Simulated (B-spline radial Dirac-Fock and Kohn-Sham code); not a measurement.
## Total and shell-resolved photoionisation of Pa⁺

System: Pa⁺, [Rn] 5f2 7s2.

The run's input, task.json:

```json
{"items": [{
  "Z": 91,
  "q": 1,
  "cfg": [[1, 0, 2], [2, 0, 2], [2, 1, 6], [3, 0, 2], [3, 1, 6], [3, 2, 10], [4, 0, 2], [4, 1, 6], [4, 2, 10], [4, 3, 14], [5, 0, 2], [5, 1, 6], [5, 2, 10], [5, 3, 2], [6, 0, 2], [6, 1, 6], [7, 0, 2]],
  "A": 231,
  "rrms": 5.6995,
  "do": ["binding", "quiet", "photo"],
  "hv": [42.2, 62.6, 136.0, 144.0, 164.0, 195.0, 209.0, 210.0, 580.0, 854.0, 1050.0, 1690.0, 2130.0, 2760.0, 4730.0, 6300.0, 6310.0, 12500.0, 13700.0, 20400.0, 24700.0, 42400.0, 124000.0, 157000.0]
}]}
```

Command: `python xray_run.py task.json out`

Calculated with a B-spline atomic structure program, using a relativistic central-field model (Hartree-Slater potential of the initial state, Latter tail, multipole expansion of the photon field, Dirac-Fock thresholds).

Computed thresholds (eV): K 112606.7, L1 21127.3, L2 20326.3, L3 16743.7, M1 5385.4, M2 5024.2, M3 4193.8, M4 3623.5, M5 3456.4, N1 1405.0, N2 1242.3, N3 1025.2, N4 764.8, N5 724.8, N6 380.7, N7 370.8, O1 325.9, O2 261.2, O3 211.3, O4 113.6, O5 106.2, O6 13.17, O7 12.56, P1 61.12, P2 40.30, P3 31.68, Q1 11.00.

| photon energy (eV) | total (b) | K (%) | L (%) | M (%) | N (%) | O (%) | P (%) | Q (%) |
| --- | --- | --- | --- | --- | --- | --- | --- | --- |
| 62.6 | 6.143e+06 | – | – | – | – | 66.2 | 33.5 | 0.4 |
| 136 | 3.998e+06 | – | – | – | – | 92.5 | 7.3 | 0.2 |
| 144 | 3.057e+06 | – | – | – | – | 91.3 | 8.5 | 0.3 |
| 164 | 1.657e+06 | – | – | – | – | 87.2 | 12.3 | 0.4 |
| 195 | 766600 | – | – | – | – | 79.3 | 20.0 | 0.7 |
| 209 | 597100 | – | – | – | – | 76.2 | 23.0 | 0.8 |
| 210 | 587900 | – | – | – | – | 76.0 | 23.2 | 0.8 |
| 580 | 4.466e+06 | – | – | – | 89.8 | 9.4 | 0.8 | 0.0 |
| 854 | 3.240e+06 | – | – | – | 90.6 | 8.8 | 0.6 | 0.0 |
| 1050 | 2.445e+06 | – | – | – | 90.5 | 8.9 | 0.6 | 0.0 |
| 1690 | 1.005e+06 | – | – | – | 88.7 | 10.5 | 0.7 | 0.0 |
| 2130 | 616500 | – | – | – | 87.7 | 11.5 | 0.8 | 0.0 |
| 2760 | 347800 | – | – | – | 86.4 | 12.6 | 1.0 | 0.0 |
| 4730 | 384100 | – | – | 73.9 | 21.9 | 3.8 | 0.3 | 0.0 |
| 6300 | 210200 | – | – | 76.2 | 19.7 | 3.7 | 0.4 | 0.0 |
| 6310 | 209300 | – | – | 76.2 | 19.7 | 3.7 | 0.4 | 0.0 |
| 12500 | 37380 | – | – | 75.7 | 19.6 | 4.2 | 0.5 | 0.0 |
| 13700 | 29500 | – | – | 75.6 | 19.6 | 4.2 | 0.5 | 0.0 |
| 20400 | 34640 | – | 69.8 | 22.8 | 6.0 | 1.3 | 0.2 | 0.0 |
| 24700 | 24640 | – | 74.3 | 19.3 | 5.1 | 1.2 | 0.2 | 0.0 |
| 42400 | 6042 | – | 75.1 | 18.6 | 4.9 | 1.2 | 0.2 | 0.0 |
| 124000 | 1455 | 76.9 | 17.5 | 4.2 | 1.1 | 0.3 | 0.0 | 0.0 |
| 157000 | 796.0 | 77.7 | 16.9 | 4.1 | 1.1 | 0.3 | 0.0 | 0.0 |

**Question.** With what power of the photon energy does the total fall between 124000 and 157000 eV?

**Answer.** As E^-2.56. The non-relativistic Born limit for an s electron far above threshold is E^-3.5; near threshold and at relativistic energies the fall is slower.

Run: 5.5 s of CPU time on 1 thread of Intel(R) Xeon(R) 6975P-C (shared host), peak memory 0.54 GiB.
